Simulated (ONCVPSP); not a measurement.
## Before and after: ONCV potential for Md

Md (Z = 101), optimised norm-conserving Vanderbilt (ONCV), made with ONCVPSP 4.0.1 (PBEsol, fully relativistic). Core [Xe] 4f14 5d10, reference 5f13 6s2 6p6 7s2. Waves: 6s+7s: rc 2.00 bohr, ncon 4, nbas 9, qcut 6.8 1/bohr, 2 projectors; 6p: rc 2.00 bohr, ncon 4, nbas 7, qcut 8.3 1/bohr, 2 projectors, debl 1.1 Ha; d scattering state at 0.15 Ha: rc 1.60 bohr, ncon 3, nbas 7, qcut 5.9 1/bohr, 2 projectors, debl 0.8 Ha; 5f: rc 0.90 bohr, ncon 4, nbas 7, qcut 14.4 1/bohr, 2 projectors, debl 3.2 Ha. Local part: polynomial inside 0.65 bohr (lpopt 5, dvloc0 0 Ha). Core correction: Teter function, fcfact 1.75, rcfact 1.75.

Open shells are filled in proportion to 2j + 1.

Change: core correction Teter function, fcfact 3.2, rcfact 1.75.

Cutoffs: the cutoffs (Ha) at which the residual kinetic energy of the hardest occupied pseudo-wave falls to 1 and 0.1 mHa per electron; they do not see the model core or the augmentation charge, which bear on the density cutoff. Errors are all-electron minus pseudo energies relative to the spin-unpolarised reference configuration.

Problem. How do hardness, ghosts and transferability respond?

Solution. The potential gets neither clearly harder nor softer (97 Ha and 205 Ha → 97 Ha and 205 Ha); both files keep a bound ghost (d, p, s); of the 4 tests that both files solve, the error grows in 3 and shrinks in 0 by more than 15 % and 0.3 meV (median size 15.9 → 20.0 meV). A model core, the more so a compact one, raises the density cutoff, which this test does not measure.

```tsv
quantity	base	changed
cutoff, loose	97 Ha	97 Ha
cutoff, tight	205 Ha	205 Ha
bound ghosts	s, p3/2, d5/2, p1/2, d3/2	s, p3/2, d5/2, p1/2, d3/2
GHOST(+) flags under 300 eV	none	none
error for 5f13 6s2 6p6 7s1, meV [ΔE 6.86 eV]	+0.5	+0.4
error for 5f13 6s2 6p6 7s0, meV [ΔE 19.57 eV]	+0.3	-1.3
error for 5f12 6s2 6p6 7s0, meV [ΔE 47.19 eV]	-31	-39
error for 5f13 6s2 6p5 7s2, meV [ΔE 32.41 eV]	-42	-51
s: phases at 2.02 bohr within 0.05 rad from the reference energy up to (Ha; the scan ends near 5)	to the end of the scan	to the end of the scan
p3/2: phases at 2.02 bohr within 0.05 rad from the reference energy up to (Ha; the scan ends near 5)	2.8	2.8
p1/2: phases at 2.02 bohr within 0.05 rad from the reference energy up to (Ha; the scan ends near 5)	to the end of the scan	to the end of the scan
d5/2: phases at 1.62 bohr within 0.05 rad from the reference energy up to (Ha; the scan ends near 5)	4.6	4.6
d3/2: phases at 1.62 bohr within 0.05 rad from the reference energy up to (Ha; the scan ends near 5)	to the end of the scan	to the end of the scan
f7/2: phases at 0.91 bohr within 0.05 rad from the reference energy up to (Ha; the scan ends near 5)	to the end of the scan	to the end of the scan
f5/2: phases at 0.91 bohr within 0.05 rad from the reference energy up to (Ha; the scan ends near 5)	to the end of the scan	to the end of the scan
rms error of d²Exc/dni dnj with the model core, mHa	2.64	1.46
```

 A true bound ghost makes a file unfit for plane-wave use even where its test errors are small: the radial tests pick states by their node count and pass the ghost by.

Timing: of two timed runs behind this, the shorter needed 10 s of wall time and the longer 12 s, on one thread (processor not recorded).
